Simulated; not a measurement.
U IX, 84 electrons, occupied as [Hg] 6p4.

Calculated with a radial shooting solver on a logarithmic mesh with Libxc functionals: scalar-relativistic Kohn-Sham, BLYP, spin-polarised, spherical densities, finite nucleus; open shells are filled with parallel spins first (spin-orbit coupling, left out, can overturn this in heavy ions); Fermi nuclear charge, rms radius 5.8571 fm.

Energy parts (eV):
part                       energy
total                  -760525.01
kinetic                 893245.82
electron-nucleus      -1914857.39
Hartree                 273846.92
exchange-correlation    -12760.36

Orbitals (lengths in bohr, moments of r in powers of bohr; <r^-3> diverges for s and p1/2; r(max) is where P^2 peaks):
| orbital | occ. | eigenvalue (eV) | <r^-3> | r(max) | <1/r> | <r^4> |
|---|---|---|---|---|---|---|
| 1s up | 1 | -116038.6 | - | 0.008131 | 122.5 | 1.961e-07 |
| 1s down | 1 | -116038.5 | - | 0.008131 | 122.5 | 1.961e-07 |
| 2s up | 1 | -21789.07 | - | 0.04832 | 28.89 | 0.00002685 |
| 2s down | 1 | -21789.01 | - | 0.04832 | 28.89 | 0.00002685 |
| 2p up | 3 | -18135.73 | 47500 | 0.04127 | 24.15 | 0.00002441 |
| 2p down | 3 | -18135.64 | 47500 | 0.04127 | 24.15 | 0.00002441 |
| 3s up | 1 | -5584.495 | - | 0.1367 | 10.65 | 0.0009468 |
| 3s down | 1 | -5584.422 | - | 0.1367 | 10.65 | 0.0009468 |
| 3p up | 3 | -4569.656 | 11520 | 0.1395 | 9.320 | 0.001128 |
| 3p down | 3 | -4569.575 | 11520 | 0.1395 | 9.320 | 0.001128 |
| 3d up | 5 | -3685.533 | 1281 | 0.1140 | 8.647 | 0.0008709 |
| 3d down | 5 | -3685.456 | 1281 | 0.1140 | 8.647 | 0.0008709 |
| 4s up | 1 | -1504.379 | - | 0.3044 | 4.651 | 0.01914 |
| 4s down | 1 | -1504.260 | - | 0.3044 | 4.651 | 0.01914 |
| 4p up | 3 | -1172.537 | 3030 | 0.3253 | 4.094 | 0.02655 |
| 4p down | 3 | -1172.413 | 3030 | 0.3253 | 4.094 | 0.02655 |
| 4d up | 5 | -837.5071 | 307.0 | 0.3284 | 3.699 | 0.03338 |
| 4d down | 5 | -837.3715 | 307.1 | 0.3284 | 3.699 | 0.03337 |
| 4f up | 7 | -482.5290 | 68.60 | 0.2852 | 3.356 | 0.03844 |
| 4f down | 7 | -482.3884 | 68.61 | 0.2852 | 3.356 | 0.03842 |
| 5s up | 1 | -417.8354 | - | 0.6322 | 2.104 | 0.3402 |
| 5s down | 1 | -417.5378 | - | 0.6323 | 2.104 | 0.3399 |
| 5p up | 3 | -314.3922 | 727.6 | 0.7014 | 1.822 | 0.5514 |
| 5p down | 3 | -314.0942 | 727.8 | 0.7016 | 1.823 | 0.5491 |
| 5d up | 5 | -204.5501 | 61.47 | 0.7903 | 1.527 | 1.063 |
| 5d down | 5 | -204.1042 | 61.73 | 0.7901 | 1.531 | 1.048 |
| 6s up | 1 | -144.2381 | - | 1.300 | 0.9725 | 5.843 |
| 6s down | 1 | -142.4564 | - | 1.295 | 0.9779 | 5.805 |
| 6p up | 3 | -114.1966 | 168.2 | 1.494 | 0.8318 | 10.31 |
| 6p down | 1 | -112.2041 | 168.8 | 1.490 | 0.8321 | 10.45 |

The highest occupied level is 6p down at -112.20 eV. Spin moment in Bohr magnetons: 2. The density falls to 0.001 e/bohr^3 at r = 2.98 bohr.

Timing: the run behind this took 0.33 s (wall time) on one thread (processor not recorded).
